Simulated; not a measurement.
Species: Hs-. Configuration: [Rn] 5f14 6d7 7s2. All-electron calculation, scalar-relativistic Kohn-Sham, r2SCAN, spin-unpolarised, spherical densities, finite nucleus; meta-GGA in the generalised Kohn-Sham scheme; Fermi nuclear charge, rms radius 5.97 fm (estimated from 0.836 A^(1/3) + 0.57 fm); hard spherical wall at 2.5 bohr. Program: a radial shooting solver on a logarithmic mesh with Libxc functionals.

Normalised radial functions P(r) = r R(r), r in bohr:

```
   r/bohr * 5d, o 5f, + 7p (the largest magnitude, 1.45, reaches the edge; | marks zero, & curves that meet)
 0.002088                             &
  0.00274                             &
 0.003597                             &+
 0.004721                             &+
 0.006197                             &+
 0.008134                             & +
  0.01068                             o* +
  0.01401                             o* +
  0.01839                             o * +
  0.02414                             o  *+
  0.03169                             o  + *
  0.04193                             |&      *
  0.05504                           + | o        *
  0.07224                        +    |   o       *
  0.09483                        +    |      o *
   0.1245                           + *         o
   0.1634                   *         |    +      o
   0.2144             *               |       +  o
   0.2815                   *         | +  o
   0.3695                     + o     |       *
   0.4849            o      +         |                       *
   0.6417      o                      |+                         *
   0.8422        o                    |             +    *
    1.105               o             |       *    +
    1.451                     o  +    |  *
    1.905         +               o   *
      2.5                             &
```

5d: eigenvalue -167.93 eV, 2 radial nodes at r = 0.126, 0.332 bohr, <r> = 0.639 bohr, 90 % of the charge inside 0.924 bohr. 5f: eigenvalue 8.942 eV, 1 radial node at r = 0.321 bohr, <r> = 0.818 bohr, 90 % of the charge inside 1.27 bohr. 7p (empty): eigenvalue 107.28 eV, 5 radial nodes at r = 0.0477, 0.135, 0.300, 0.631, 1.36 bohr, <r> = 1.55 bohr, 90 % of the charge inside 2.15 bohr.

Cost: the run behind this needed 0.22 s of wall time on one thread of Arm Neoverse N1. The host was shared with other jobs.
